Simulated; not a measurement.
GeH3(NHEt) (C₂H₉GeN). Charge 0, multiplicity 1. Geometry PBE-D4/def2-SVP, basis def2-TZVP.

```xyz
13

C     0.067    0.788   -0.078
C    -1.171    1.653    0.152
Ge    1.007   -1.922   -0.266
N    -0.187   -0.608    0.268
H     0.458   -3.264    0.279
H     1.020   -1.912   -1.818
H     2.476   -1.717    0.238
H    -0.471   -0.706    1.250
H     0.935    1.236    0.474
H     0.348    0.829   -1.154
H    -2.032    1.264   -0.428
H    -0.988    2.706   -0.142
H    -1.461    1.654    1.225
```

| run | HOMO (eV) | LUMO (eV) |
| --- | --- | --- |
| A | -9.38 | 2.68 |
| B | -8.04 | 1.42 |
| C | -6.65 | 0.54 |
| D | -5.55 | 0.14 |
| E | -5.29 | -0.29 |
| F | -8.98 | 2.14 |

LC-ωPBE has ω = 0.4 bohr⁻¹. Another isomer (singlet) lies 0.25 eV lower at PBE0-D4/def2-TZVP; other spin states weren't run for this one.

Question: The runs used CAM-B3LYP, LC-ωPBE, PBE, PBE0, r2SCAN, ωB97M-V. Estimate which is which.

Answer: A LC-ωPBE (range-separated); B CAM-B3LYP (range-separated); C PBE0 (25 % exact exchange); D r2SCAN (0 % exact exchange); E PBE (0 % exact exchange); F ωB97M-V (range-separated). Exact exchange lowers occupied and raises empty levels; among semilocal functionals meta-GGAs tend to open the gap a little, and such runs are hard to tell apart. The gap grows from 5.00 eV (PBE) to 12.06 eV (LC-ωPBE).

Time and hardware: 6 timed runs behind this (inputs of 13 atoms) took 3.9 to 15 s of wall time each (median 5.5 s), on 2 threads of Intel Xeon Platinum 8259CL. For example: PBE-D4/def2-TZVP single point, 3.9 s; wB97M-V/def2-TZVP single point, 15 s. The times give a sense of scale, and aren't a controlled comparison. The hosts were shared with other jobs. The program was a development build.
